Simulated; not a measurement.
Values are calculated unless marked as measured or tabulated.
Neutral thorium, configuration [Rn] 6d2 7s2. Code: a radial shooting solver on a logarithmic mesh with Libxc functionals. Model: scalar-relativistic Kohn-Sham, BLYP, spin-polarised, spherical densities, finite nucleus; open shells are filled with parallel spins first (spin-orbit coupling, left out, can overturn this in heavy ions); Fermi nuclear charge, rms radius 5.7848 fm.

Normalised radial functions P(r) = r R(r), r in bohr:

| r | 6s down | 7s down |
|---|---|---|
| 0.0007707 | 0.0519 | 0.0173 |
| 0.001061 | 0.0640 | 0.0213 |
| 0.001462 | 0.0779 | 0.0259 |
| 0.002013 | 0.0931 | 0.0310 |
| 0.002772 | 0.1081 | 0.0360 |
| 0.003817 | 0.1207 | 0.0402 |
| 0.005257 | 0.1265 | 0.0421 |
| 0.007239 | 0.1194 | 0.0397 |
| 0.00997 | 0.0916 | 0.0305 |
| 0.01373 | 0.0365 | 0.0121 |
| 0.01891 | -0.0454 | -0.0151 |
| 0.02604 | -0.1357 | -0.0452 |
| 0.03586 | -0.1896 | -0.0631 |
| 0.04938 | -0.1451 | -0.0482 |
| 0.068 | 0.0248 | 0.0084 |
| 0.0944 | 0.2291 | 0.0763 |
| 0.13 | 0.2307 | 0.0764 |
| 0.179 | -0.0744 | -0.0255 |
| 0.2465 | -0.3677 | -0.1221 |
| 0.3395 | -0.1553 | -0.0484 |
| 0.4676 | 0.4040 | 0.1371 |
| 0.6439 | 0.4739 | 0.1456 |
| 0.8867 | -0.2281 | -0.1033 |
| 1.221 | -0.9045 | -0.2777 |
| 1.682 | -0.8822 | -0.0905 |
| 2.316 | -0.4395 | 0.3038 |
| 3.189 | -0.1174 | 0.5498 |
| 4.392 | -0.0156 | 0.5097 |
| 6.048 | -0.0009 | 0.3014 |
| 8.329 | 0.0000 | 0.1118 |
| 11.47 | 0.0000 | 0.0238 |

6s down: eigenvalue -45.383 eV, 5 radial nodes at r = 0.0160, 0.0655, 0.168, 0.372, 0.814 bohr, <r> = 1.53 bohr, 90 % of the charge inside 2.17 bohr. 7s down: eigenvalue -3.922 eV, 6 radial nodes at r = 0.0160, 0.0655, 0.168, 0.369, 0.791, 1.82 bohr, <r> = 4.16 bohr, 90 % of the charge inside 6.11 bohr.

Cost: the run behind this took 0.41 s (wall time) on one thread (processor not recorded).
